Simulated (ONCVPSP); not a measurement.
Building the ONCV potential for In (Z = 49) (PBE, scalar-relativistic).

indium, optimised norm-conserving Vanderbilt (ONCV), made with ONCVPSP 4.0.1 (PBE, scalar-relativistic). Core [Ar] 3d10, reference 4s2 4p6 4d10 5s2 5p1. Waves: 4s+5s: rc 1.60 bohr, ncon 5, nbas 9, qcut 8.8 1/bohr, 2 projectors; 4p+5p: rc 1.65 bohr, ncon 4, nbas 7, qcut 7.2 1/bohr, 3 projectors, debl 0.7 Ha; 4d: rc 1.15 bohr, ncon 4, nbas 7, qcut 9.8 1/bohr, 1 projector. Local part: polynomial inside 1.10 bohr (lpopt 5, dvloc0 2 Ha). Core correction: Teter function, fcfact 3.5, rcfact 1.45.

What the tests gave:

```
Cutoffs needed             : 41 Ha and 48 Ha (the cutoffs (Ha) at which the residual kinetic energy of the hardest occupied pseudo-wave falls to 1 and 0.1 mHa per electron)
Ghost test                 : no bound ghost flagged; no localised positive-energy state flagged
Configuration tests        : 1 of 4 tests not solved or not reliable
rms error of d²Exc/dni dnj : 2.33 mHa without and 1.31 mHa with the model core
```

Generation and tests took about 6.1 s on one core of a shared server CPU.
